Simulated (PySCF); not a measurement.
Al(Cl)(Me)(SiH3) (CH6AlClSi), SMILES [CH3][Al]([SiH3])[Cl].

The structure is a stationary point at PBE-D3(BJ)/def2-SVP.

Level of theory: PBE-D3(BJ)/def2-SVP (PySCF).

Frequencies are harmonic and unscaled.

A small imaginary wavenumber (i) marks a very flat motion, where grid noise or a shallow saddle decides the sign.

Problem. Estimate the vibrational spectrum. (An estimate is asked for; the answer gives what the named calculation found.)

Solution. 
```
mode  ν (cm⁻¹)  IR (km/mol)     moving atoms (share of kinetic energy)
----  --------  -----------  -----------------------------------------
1          13i          0.0                                     H 97 %
2           27          0.0                                     H 96 %
3           94          3.3  Cl 28 %, Si 23 %, H 19 %, Al 16 %, C 13 %
4          149          6.9  C 28 %, H 24 %, Cl 20 %, Si 15 %, Al 14 %
5          149          9.9                    Al 53 %, H 26 %, C 10 %
6          338          5.2  Si 41 %, Al 17 %, Cl 17 %, C 16 %, H 10 %
7          403          4.1                             H 86 %, Si 9 %
8          434         10.1                            H 82 %, Si 12 %
9          502         56.5                   Al 47 %, Cl 30 %, H 13 %
10         609         22.7                             H 75 %, C 17 %
11         655         66.3                    Al 46 %, C 34 %, H 17 %
12         675        148.0                    H 66 %, C 21 %, Al 12 %
13         820        143.3                             H 90 %, Si 9 %
14         897         34.2                                     H 98 %
15         902         30.9                                     H 98 %
16        1158         17.7                             H 79 %, C 20 %
17        1368          1.2                                     H 96 %
18        1370          5.6                                     H 95 %
19        2133         51.7                                     H 99 %
20        2146         69.9                                     H 96 %
21        2148         84.0                                     H 96 %
22        2962          0.9                                     H 97 %
23        3051          1.8                              H 91 %, C 9 %
24        3082          1.7                              H 91 %, C 9 %
```
